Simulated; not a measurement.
Input (PBE/def2-TZVP):

Input:
```yaml
crystal:
  periodic: [false, false, false]
  atoms:
    - {symbol: C, position_ang: [-1.65624099, 0.25635094, 0.23829498]}
    - {symbol: C, position_ang: [-1.20877389, -1.16841081, -0.19828363]}
    - {symbol: C, position_ang: [0.29731063, -1.05636277, -0.49575805]}
    - {symbol: C, position_ang: [0.76405910, 0.13537182, 0.34133307]}
    - {symbol: C, position_ang: [-0.38829277, 1.12663905, 0.17316214]}
    - {symbol: N, position_ang: [2.03897338, 0.67755058, -0.12134043]}
    - {symbol: H, position_ang: [-2.05448280, 0.23281522, 1.25398859]}
    - {symbol: H, position_ang: [-2.44727127, 0.65223509, -0.39866142]}
    - {symbol: H, position_ang: [-1.38960236, -1.88420346, 0.60528710]}
    - {symbol: H, position_ang: [-1.76323291, -1.52578354, -1.06605464]}
    - {symbol: H, position_ang: [0.47139800, -0.81412684, -1.54746048]}
    - {symbol: H, position_ang: [0.84420066, -1.97485368, -0.27328702]}
    - {symbol: H, position_ang: [0.79618967, -0.17835412, 1.39810062]}
    - {symbol: H, position_ang: [-0.37975170, 1.92228310, 0.92088214]}
    - {symbol: H, position_ang: [-0.28515642, 1.59478723, -0.80931578]}
    - {symbol: H, position_ang: [2.30913092, 1.48089444, 0.43513974]}
    - {symbol: H, position_ang: [2.77739211, -0.01007691, -0.02172696]}
basis:
  gaussian:
    orbitals: def2-TZVP
hamiltonian:
  xc: {name: PBE}
relax: {f_tol: 0.003, max_steps: 100}
```

Output:

```
WARN dft: RAYON_NUM_THREADS=12 ignored (pool sized by the plan → 12); use --threads N
Functional definition: PBE
integrals: 0.20 GiB planned
1539 factors; their error is unknown
0.37 GiB of the device are held for the grids
1.47 GiB of device memory are held for the factors and their scratch space
mean field: 1.38 GiB planned
mean field evaluation 1: about -6825.8894 eV, gradient 9.7e1 eV
mean field evaluation 2: about -6764.1979 eV, gradient 1.8e2 eV
mean field evaluation 4: about -6847.5207 eV, gradient 1.1e1 eV
mean field evaluation 8: about -6847.8039 eV, gradient 3.8e-1 eV
mean field evaluation 16: about -6847.7357 eV, gradient 1.4e-2 eV
mean field -6847.73569540 eV, -251.6496452441 hartree, gradient 4.7e-6 eV, S^2 0.000000; 0 other end points of the search recorded, 0 dependent functions left out
the calculation of the forces begins
reference -6847.73574219 eV, -251.6496469636 hartree; 24, 24 occupied and 228, 228 virtual orbitals, 1539 factors
relax step   1: F+E_penalty+E_count = -6847.73569540 eV  Δ(F+E_penalty+E_count) = +0.000e0 eV  max|allowed force component| = 3.414e-1 eV/Å  Δτ_max = 0.0000 Å  (34 SCF iters, accepted)
these checks for a lower state are left out or cut short: starts, cluster_reference, orbital_swaps, neighbouring_geometries, increment
integrals: 0.20 GiB planned
1539 factors; their error is unknown
0.37 GiB of the device are held for the grids
1.47 GiB of device memory are held for the factors and their scratch space
mean field: 1.37 GiB planned
mean field -6847.75068717 eV, -251.6501961814 hartree, gradient 2.6e-5 eV, S^2 0.000000; 0 other end points of the search recorded, 0 dependent functions left out
the calculation of the forces begins
reference -6847.75073413 eV, -251.6501979072 hartree; 24, 24 occupied and 228, 228 virtual orbitals, 1539 factors
relax step   2: F+E_penalty+E_count = -6847.75068717 eV  Δ(F+E_penalty+E_count) = -1.499e-2 eV  max|allowed force component| = 1.512e-1 eV/Å  Δτ_max = 0.0082 Å  (33 SCF iters, accepted)
these checks for a lower state are left out or cut short: starts, cluster_reference, orbital_swaps, neighbouring_geometries, increment
integrals: 0.20 GiB planned
1539 factors; their error is unknown
0.37 GiB of the device are held for the grids
1.47 GiB of device memory are held for the factors and their scratch space
mean field: 1.37 GiB planned
mean field evaluation 32: about -6847.8155 eV, gradient 9.3e-1 eV
mean field -6847.75267007 eV, -251.6502690516 hartree, gradient 2.6e-5 eV, S^2 0.000000; 0 other end points of the search recorded, 0 dependent functions left out
the calculation of the forces begins
reference -6847.75271710 eV, -251.6502707801 hartree; 24, 24 occupied and 228, 228 virtual orbitals, 1539 factors
relax step   3: F+E_penalty+E_count = -6847.75267007 eV  Δ(F+E_penalty+E_count) = -1.983e-3 eV  max|allowed force component| = 3.907e-2 eV/Å  Δτ_max = 0.0048 Å  (33 SCF iters, accepted)
these checks for a lower state are left out or cut short: starts, cluster_reference, orbital_swaps, neighbouring_geometries, increment
integrals: 0.20 GiB planned
1539 factors; their error is unknown
0.37 GiB of the device are held for the grids
1.47 GiB of device memory are held for the factors and their scratch space
mean field: 1.37 GiB planned
mean field -6847.75267830 eV, -251.6502693539 hartree, gradient 2.6e-5 eV, S^2 0.000000; 0 other end points of the search recorded, 0 dependent functions left out
the calculation of the forces begins
reference -6847.75272533 eV, -251.6502710825 hartree; 24, 24 occupied and 228, 228 virtual orbitals, 1539 factors
relax step   4: F+E_penalty+E_count = -6847.75267830 eV  Δ(F+E_penalty+E_count) = -8.225e-6 eV  max|allowed force component| = 3.975e-2 eV/Å  Δτ_max = 0.0044 Å  (33 SCF iters, accepted)
these checks for a lower state are left out or cut short: starts, cluster_reference, orbital_swaps, neighbouring_geometries, increment
integrals: 0.20 GiB planned
1539 factors; their error is unknown
0.37 GiB of the device are held for the grids
1.47 GiB of device memory are held for the factors and their scratch space
mean field: 1.37 GiB planned
mean field -6847.75277631 eV, -251.6502729560 hartree, gradient 2.6e-5 eV, S^2 0.000000; 0 other end points of the search recorded, 0 dependent functions left out
the calculation of the forces begins
reference -6847.75282334 eV, -251.6502746842 hartree; 24, 24 occupied and 228, 228 virtual orbitals, 1539 factors
relax step   5: F+E_penalty+E_count = -6847.75277631 eV  Δ(F+E_penalty+E_count) = -9.802e-5 eV  max|allowed force component| = 4.654e-3 eV/Å  Δτ_max = 0.0019 Å  (33 SCF iters, accepted)
these checks for a lower state are left out or cut short: starts, cluster_reference, orbital_swaps, neighbouring_geometries, increment
integrals: 0.20 GiB planned
1539 factors; their error is unknown
0.37 GiB of the device are held for the grids
1.47 GiB of device memory are held for the factors and their scratch space
mean field: 1.37 GiB planned
mean field -6847.75277701 eV, -251.6502729817 hartree, gradient 2.6e-5 eV, S^2 0.000000; 0 other end points of the search recorded, 0 dependent functions left out
the calculation of the forces begins
reference -6847.75282404 eV, -251.6502747099 hartree; 24, 24 occupied and 228, 228 virtual orbitals, 1539 factors
relax step   6: F+E_penalty+E_count = -6847.75277701 eV  Δ(F+E_penalty+E_count) = -6.995e-7 eV  max|allowed force component| = 1.078e-3 eV/Å  Δτ_max = 0.0002 Å  (33 SCF iters, accepted)
integrals: 0.20 GiB planned
1539 factors; their error is unknown
0.37 GiB of the device are held for the grids
1.47 GiB of device memory are held for the factors and their scratch space
mean field: 1.37 GiB planned
mean field evaluation 64: about -6847.8163 eV, gradient 8.0e-1 eV
mean field -6847.75277701 eV, -251.6502729817 hartree, gradient 2.6e-5 eV, S^2 0.000000; 1 other end points of the search recorded, 0 dependent functions left out
the calculation of the forces begins
reference -6847.75282404 eV, -251.6502747099 hartree; 24, 24 occupied and 228, 228 virtual orbitals, 1539 factors
Total energy: -6847.75282404 eV, -251.6502747099 hartree
Atom 0 at    -1.659242     0.256649     0.239754 Å, force     0.000087     0.000104     0.000092 eV/Å
Atom 1 at    -1.210886    -1.170944    -0.197692 Å, force     0.000143    -0.000072     0.000038 eV/Å
Atom 2 at     0.297360    -1.057753    -0.498198 Å, force    -0.000374    -0.000133    -0.000089 eV/Å
Atom 3 at     0.767656     0.136602     0.341004 Å, force     0.000761     0.000564    -0.001061 eV/Å
Atom 4 at    -0.389378     1.128860     0.171829 Å, force    -0.000396    -0.000062    -0.000067 eV/Å
Atom 5 at     2.044386     0.681950    -0.130151 Å, force    -0.001078    -0.000400     0.000201 eV/Å
Atom 6 at    -2.060775     0.234082     1.263708 Å, force    -0.000016    -0.000139    -0.000068 eV/Å
Atom 7 at    -2.458761     0.655822    -0.399770 Å, force     0.000022    -0.000058     0.000127 eV/Å
Atom 8 at    -1.392617    -1.893370     0.611810 Å, force    -0.000098     0.000121     0.000011 eV/Å
Atom 9 at    -1.771112    -1.533695    -1.070686 Å, force     0.000008    -0.000014     0.000140 eV/Å
Atom 10 at     0.473140    -0.810033    -1.558042 Å, force     0.000244     0.000049     0.000067 eV/Å
Atom 11 at     0.849890    -1.984102    -0.278744 Å, force    -0.000105    -0.000051     0.000042 eV/Å
Atom 12 at     0.798628    -0.180460     1.407472 Å, force    -0.000035    -0.000060     0.000161 eV/Å
Atom 13 at    -0.380756     1.934346     0.921956 Å, force    -0.000107    -0.000042     0.000045 eV/Å
Atom 14 at    -0.283255     1.598371    -0.820054 Å, force     0.000240     0.000061     0.000070 eV/Å
Atom 15 at     2.315687     1.483782     0.444430 Å, force     0.000332     0.000127     0.000165 eV/Å
Atom 16 at     2.785884    -0.013353    -0.014326 Å, force     0.000371     0.000004     0.000127 eV/Å
Dipole moment:     0.057491    -0.056491     0.243283 e Å
```
